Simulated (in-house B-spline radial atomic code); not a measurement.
Th³⁺ is squeezed into an impenetrable sphere of radius R (the orbitals vanish at R). Method: Dirac-Hartree-Fock, average of configuration, Fermi nucleus of rms radius 5.7848 fm. Calculated with a radial B-spline atomic code at the basis-set limit.

Energies in eV above the free ion in [Rn] 5f1:

```csv
R (bohr),highest level (eV),[Rn] 5f1,[Xe] 4f14 5d10 5f1 6s2 6p5 6f1,[Xe] 4f14 5d10 5f2 6s2 6p5
8.1,-27.4,0.0001021,36.03,22.83
6.99,-27.4,0.001435,36.94,22.83
4.89,-27.2,0.2805,44.06,23.19
4.58,-27,0.6188,46.83,23.58
3.68,-25,5.958,66.21,29.1
2.83,-16.3,48.58,135.4,70.3
2.45,-5.97,125.7,234.4,143.2
2.19,6.72,246.6,376.1,256.6
1.76,88.9,815,992.7,788.4
1.51,208,1751,1964,1667
```

Task: Does [Xe] 4f14 5d10 5f1 6s2 6p5 6f1 fall below [Rn] 5f1 under compression?

Result: No, it stays above over the whole range.

Task: Does [Xe] 4f14 5d10 5f2 6s2 6p5 fall below [Rn] 5f1 under compression?

Result: Yes, between R = 2.19 and 1.76 bohr the order changes (near 2.07 bohr by linear interpolation).

The highest level is first positive in the row R = 2.19 bohr, pushed up by confinement above the zero of the free ion's potential. Each configuration is held fixed and needn't be the lowest in the sphere.

Run times: 31 timed runs behind this needed 0.85 to 2 s of wall time each (median 1.1 s), on one thread (processor not recorded).
